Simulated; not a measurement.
Reaction (hydrogenolysis of the Sn–Al bond): `[CH3][SnH2][AlH][F]` + H₂ → `[CH3][SnH3]` + `[F][AlH2]`

Calculated with an electronic-structure code (gas phase, PBE0-D4/def2-TZVP geometries, no zero-point term in ΔE). CCSD(T)/CBS is the MP2 limit (def2-TZVPP, def2-QZVPP) plus CCSD(T) − MP2 in def2-TZVPP, frozen cores. This one scheme is used for every species. Functionals use def2-TZVPP. HSE06 is defined as in plane-wave codes. def2 core potentials past Kr. For Sn outer-core shells are correlated without core-valence functions, which leaves a few kJ/mol of doubt a bond. One conformer a species, not always the lowest.

`[CH3][SnH2][AlH][F]`:

```xyz
10

C     0.405   -1.296   -1.216
Sn   -0.823   -0.156    0.132
Al    0.510    1.796    1.342
F    -0.334    2.713    2.429
H     1.231   -1.757   -0.674
H    -0.194   -2.078   -1.682
H     0.810   -0.648   -1.994
H    -2.143    0.474   -0.763
H    -1.492   -1.241    1.280
H     2.031    2.193    1.147
```

H₂:

Cartesian coordinates in Å:
```
H -0.138 0.326 0.117
H 0.138 -0.326 -0.117
```

`[CH3][SnH3]`:

Cartesian coordinates in Å:
```
C -0.307 0.232 -1.084
Sn 0.264 -0.199 0.932
H -0.550 1.290 -1.184
H -1.180 -0.360 -1.359
H 0.511 -0.009 -1.763
H 1.629 0.732 1.368
H -1.020 0.170 1.998
H 0.653 -1.856 1.091
```

`[F][AlH2]`:

Z-matrix (Å, degrees):
```
Al
F 1 1.650
H 1 1.576 2 117.0
H 1 1.576 2 117.0 3 -179.9
```

(1) Is it downhill or uphill in electronic energy at CCSD(T)/CBS, and by how much? (Best estimate.)

(2) What do these levels give: BLYP-D4, r2SCAN-D4, HSE06-D4, BHLYP-D4, PBE-QIDH, revPBE, PBE0, CAM-B3LYP, RPA@PBE/def2-TZVPP, CCSD(T)/def2-SVP, MP2/def2-QZVPP, HF/CBS(def2)? (An estimate is asked.)

Largest T1 diagnostic among the species: 0.013.

Results:

(1) The calculation gave: Uphill: ΔE = +25.1 kJ/mol.

(2) The program gave: BLYP-D4 24.0, r2SCAN-D4 24.9, HSE06-D4 26.2, BHLYP-D4 15.3, PBE-QIDH 20.5, revPBE 26.1, PBE0 22.3, CAM-B3LYP 7.8, RPA@PBE/def2-TZVPP 13.6, CCSD(T)/def2-SVP 9.1, MP2/def2-QZVPP 26.2, HF/CBS(def2) -6.2 kJ/mol.

The D4 term adds +6.0 kJ/mol with B3LYP and +3.5 kJ/mol with PBE0; it sums over pairs of atoms, weighted by their polarisabilities, and B3LYP, whose exchange is more repulsive, gets the larger term. Leaving LDA and LC-ωPBE aside and taking each functional with its dispersion term where it has one, the values, not all of them listed here, spread over 32.5 kJ/mol, from B97M-V to PBE-D4. In def2-TZVPP, CCSD(T) changes the Hartree–Fock value by +23.1 kJ/mol (the triples alone add +4.3 kJ/mol) and MP2 changes it by +27.6 kJ/mol.

B3LYP here is the variant with VWN-RPA as its local correlation; programs differ in this.

Wall-clock times of runs on species here (2 to 10 atoms): BLYP-D4/def2-TZVPP single point (4 runs), 0.1 to 1.2 s each on 2 to 4 threads; BHLYP-D4/def2-TZVPP single point (4 runs), 0.1 to 1.8 s each on 2 to 4 threads; LC-wPBE/def2-TZVPP single point (2 runs), 0.4 to 1.7 s each on 4 threads; B97M-V/def2-TZVPP single point (4 runs), 0.15 to 4.5 s each on 2 to 4 threads; CCSD(T)/def2-TZVPP single point (4 runs), 0.1 to 75 s each on 2 to 4 threads; PBE0-D4/def2-TZVP vibrational analysis (4 runs), 0.15 to 82 s each on 2 to 4 threads. They ran on Arm Neoverse V2 or Intel Xeon Platinum 8488C (where recorded). Some hosts were shared with other jobs. The program was a development build.
